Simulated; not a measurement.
Tl IV, 78 electrons, occupied as [Xe] 4f14 5d10.

All-electron calculation, Dirac Kohn-Sham, PBE, spin-unpolarised, spherical densities, finite nucleus; Fermi nuclear charge, rms radius 5.4759 fm. Program: a radial shooting solver on a logarithmic mesh with Libxc functionals.

Energy parts (eV):
| part | energy |
|---|---|
| total | -551887.10 |
| kinetic | 638929.69 |
| electron-nucleus | -1391775.92 |
| Hartree | 211328.54 |
| exchange-correlation | -10369.41 |

Orbitals (lengths in bohr, moments of r in powers of bohr; <r^-3> diverges for s and p1/2):
[
 {"orbital": "1s1/2", "occ.": "2", "eigenvalue (eV)": "-85462.38", "<r^2>": "0.0003691", "<r^-3>": "-"},
 {"orbital": "2s1/2", "occ.": "2", "eigenvalue (eV)": "-15228.78", "<r^2>": "0.005550", "<r^-3>": "-"},
 {"orbital": "2p1/2", "occ.": "2", "eigenvalue (eV)": "-14624.82", "<r^2>": "0.003911", "<r^-3>": "-"},
 {"orbital": "2p3/2", "occ.": "4", "eigenvalue (eV)": "-12559.38", "<r^2>": "0.005095", "<r^-3>": "22400"},
 {"orbital": "3s1/2", "occ.": "2", "eigenvalue (eV)": "-3656.969", "<r^2>": "0.03599", "<r^-3>": "-"},
 {"orbital": "3p1/2", "occ.": "2", "eigenvalue (eV)": "-3383.339", "<r^2>": "0.03273", "<r^-3>": "-"},
 {"orbital": "3p3/2", "occ.": "4", "eigenvalue (eV)": "-2924.172", "<r^2>": "0.03909", "<r^-3>": "5261"},
 {"orbital": "3d3/2", "occ.": "4", "eigenvalue (eV)": "-2470.671", "<r^2>": "0.02987", "<r^-3>": "921.9"},
 {"orbital": "3d5/2", "occ.": "6", "eigenvalue (eV)": "-2372.602", "<r^2>": "0.03159", "<r^-3>": "756.6"},
 {"orbital": "4s1/2", "occ.": "2", "eigenvalue (eV)": "-838.9426", "<r^2>": "0.1732", "<r^-3>": "-"},
 {"orbital": "4p1/2", "occ.": "2", "eigenvalue (eV)": "-720.8070", "<r^2>": "0.1760", "<r^-3>": "-"},
 {"orbital": "4p3/2", "occ.": "4", "eigenvalue (eV)": "-609.1750", "<r^2>": "0.2077", "<r^-3>": "1284"},
 {"orbital": "4d3/2", "occ.": "4", "eigenvalue (eV)": "-415.9061", "<r^2>": "0.2170", "<r^-3>": "203.4"},
 {"orbital": "4d5/2", "occ.": "6", "eigenvalue (eV)": "-395.0748", "<r^2>": "0.2281", "<r^-3>": "163.1"},
 {"orbital": "5s1/2", "occ.": "2", "eigenvalue (eV)": "-159.8805", "<r^2>": "0.8647", "<r^-3>": "-"},
 {"orbital": "4f5/2", "occ.": "6", "eigenvalue (eV)": "-145.6245", "<r^2>": "0.2593", "<r^-3>": "35.24"},
 {"orbital": "4f7/2", "occ.": "8", "eigenvalue (eV)": "-141.0248", "<r^2>": "0.2667", "<r^-3>": "33.41"},
 {"orbital": "5p1/2", "occ.": "2", "eigenvalue (eV)": "-120.2226", "<r^2>": "0.9999", "<r^-3>": "-"},
 {"orbital": "5p3/2", "occ.": "4", "eigenvalue (eV)": "-100.0054", "<r^2>": "1.207", "<r^-3>": "228.6"},
 {"orbital": "5d3/2", "occ.": "4", "eigenvalue (eV)": "-45.6883", "<r^2>": "2.002", "<r^-3>": "23.17"},
 {"orbital": "5d5/2", "occ.": "6", "eigenvalue (eV)": "-43.3809", "<r^2>": "2.141", "<r^-3>": "18.06"},
 {"orbital": "6s1/2", "occ.": "0", "eigenvalue (eV)": "-34.9846", "<r^2>": "5.317", "<r^-3>": "-"},
 {"orbital": "6p1/2", "occ.": "0", "eigenvalue (eV)": "-26.3144", "<r^2>": "7.150", "<r^-3>": "-"},
 {"orbital": "6p3/2", "occ.": "0", "eigenvalue (eV)": "-23.8831", "<r^2>": "8.428", "<r^-3>": "27.99"}
]

The highest occupied level is 5d5/2 at -43.381 eV. The density falls to 0.001 e/bohr^3 at r = 3.21 bohr. Summed over all electrons, <r^2> = 37.51 bohr^2, which gives a Langevin (diamagnetic) susceptibility term of -29.7 x 10^-6 cm^3/mol. For comparison, the ionisation energy in NIST's Atomic Spectra Database is 51.14 eV (measured). In exact Kohn-Sham theory the highest level is minus the ionisation energy, but local and semilocal functionals leave it too shallow, through self-interaction and a potential that decays too fast; potentials with the right tail come closer.

The run behind this took 0.24 s of wall time on one thread of Arm Neoverse N1. The host was shared with other jobs.
